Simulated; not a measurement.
Species: Es83+. Configuration: [Ne] 3s2 3p4. All-electron calculation, Dirac Kohn-Sham, BLYP, spin-unpolarised, spherical densities, finite nucleus; open shells fill j = l - 1/2 first; Fermi nuclear charge, rms radius 5.85 fm (estimated from 0.836 A^(1/3) + 0.57 fm). Program: a radial shooting solver on a logarithmic mesh with Libxc functionals.

Radial electron density D(r) = 4 pi r^2 rho(r):

```
   r/bohr * D(r) (the largest magnitude, 172, reaches the edge; | marks zero)
 0.000509 |    *
0.0005648 |    *
0.0006317 |     *
0.0007009 |      *
 0.000784 |       *
0.0008699 |        *
0.0009653 |          *
  0.00108 |           *
 0.001198 |             *
 0.001329 |              *
 0.001487 |                *
  0.00165 |                  *
 0.001845 |                     *
 0.002048 |                       *
 0.002272 |                          *
 0.002541 |                             *
  0.00282 |                               *
 0.003129 |                                  *
   0.0035 |                                     *
 0.003883 |                                        *
 0.004343 |                                           *
 0.004819 |                                             *
 0.005348 |                                               *
 0.005981 |                                                 *
 0.006637 |                                                  *
 0.007423 |                                                  *
 0.008237 |                                                  *
  0.00914 |                                                 *
  0.01022 |                                                *
  0.01134 |                                              *
  0.01259 |                                             *
  0.01408 |                                           *
  0.01562 |                                          *
  0.01747 |                                          *
  0.01939 |                                          *
  0.02151 |                                            *
  0.02406 |                                              *
   0.0267 |                                                 *
  0.02963 |                                                    *
  0.03314 |                                                      *
  0.03677 |                                                      *
  0.04113 |                                                    *
  0.04563 |                                                *
  0.05063 |                                          *
  0.05664 |                                   *
  0.06284 |                             *
  0.07029 |                        *
  0.07799 |                     *
  0.08654 |                    *
   0.0968 |                    *
   0.1074 |                    *
   0.1192 |                   *
   0.1333 |                 *
   0.1479 |             *
   0.1654 |         *
   0.1836 |     *
   0.2037 |   *
   0.2278 | *
   0.2528 |*
   0.2805 *
   0.3138 *
   0.3482 *
   0.3894 *
   0.4321 *
```

D(r) has 3 maxima, at r = 0.00754, 0.0353, 0.105 bohr, and minima at 0.0171, 0.0901 bohr, inside which lie 2.19, 10.80 electrons.

Timing: the calculation behind this took 0.05 s (wall time) on one thread (processor not recorded).
